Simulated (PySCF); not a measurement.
Bonds: Ag1-C2 1.962 Å, Ag1-O4 1.955 Å, C2-O3 1.129 Å. O4 carries H5.

Geometry: PBE0-D3(BJ)/def2-SVP; GIAO shifts from PySCF 2.14, gas phase, scalar relativity only through the core potential, averaged over equivalent atoms.

At B3LYP/pcSseg-1 (def2-TZVP on Ag) (96 basis functions, 6.7 s wall time on 1 thread of an Arm Neoverse N1, shared host):
```tsv
atoms	δ (ppm)
C2	173.8
O3	386.4
O4	46.0
H5	1.90
```

Shifts are taken against calculated references (same method and geometry level): 13C (179.24 ppm) and 1H (31.38 ppm) vs TMS; H2O for 17O (334.04 ppm).

What do these become at PBE0/pcSseg-1 (def2-TZVP on Ag)?

Results:


```csv
atoms,δ at PBE0/pcSseg-1 (def2-TZVP on Ag),change
C2,176.0,+2.2
O3,386.8,+0.4
O4,33.0,-13.0
H5,1.49,-0.41
```

References, each an isolated molecule treated in the same way: TMS for 13C (184.41 ppm), 1H (31.27 ppm); 17O (334.56 ppm) against H2O.

The largest change is at O4 (oxygen bonded to Ag, H). Cost: 96 basis functions, 7 s wall time on 1 thread of an Arm Neoverse N1, shared host.

Ag is described by an effective core potential, so it has no shielding of its own here; spin–orbit effects on the atoms bonded to it, which can be large, are absent, and the values of these neighbours are rough. Unscaled 17O shifts of doubly bonded oxygen tend to come out too high, by tens of ppm or more. Experimental scales use liquid or dissolved standards, which lie at an offset from isolated H2O (liquid H2O: subtract about 36 ppm).
